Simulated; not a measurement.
Values are calculated unless marked as measured or tabulated.
Charge is removed step by step from the 6p down level of U+, starting from [Hg] 5f3 6p(up 3, down 3) 7s2. Level of theory: scalar-relativistic Kohn-Sham, BLYP, spin-polarised, spherical densities, point nucleus; open shells are filled with parallel spins first (spin-orbit coupling, left out, can overturn this in heavy ions) (a radial shooting solver on a logarithmic mesh with Libxc functionals).

| removed (e) | E - E(0) (eV) | eigenvalue (eV) | E minus straight line (eV) |
|---|---|---|---|
| 0 | 0.000 | -29.584 | 0.000 |
| 0.1 | 3.003 | -30.544 | -0.445 |
| 0.2 | 6.102 | -31.514 | -0.793 |
| 0.3 | 9.299 | -32.494 | -1.044 |
| 0.4 | 12.594 | -33.482 | -1.196 |
| 0.5 | 15.988 | -34.478 | -1.250 |
| 0.6 | 19.482 | -35.483 | -1.203 |
| 0.7 | 23.078 | -36.496 | -1.055 |
| 0.8 | 26.774 | -37.516 | -0.806 |
| 0.9 | 30.573 | -38.543 | -0.455 |
| 1 | 34.475 | -39.577 | 0.000 |

Removing the whole electron costs 34.475 eV by Delta-SCF, against 29.584 eV from minus the eigenvalue at the starting occupation. Slater's transition state (half an electron removed) gives 34.478 eV. Integrating minus the eigenvalue over the occupation (Janak's theorem) gives 34.512 eV. In this scalar-relativistic scheme the density is built from large components alone, so the theorem holds only approximately. The mean slope of the eigenvalue, de/dn, is 9.99 eV per electron.

Cost: 11 timed runs behind this took 0.39 to 0.41 s of wall time each (median 0.4 s), on one thread (processor not recorded).
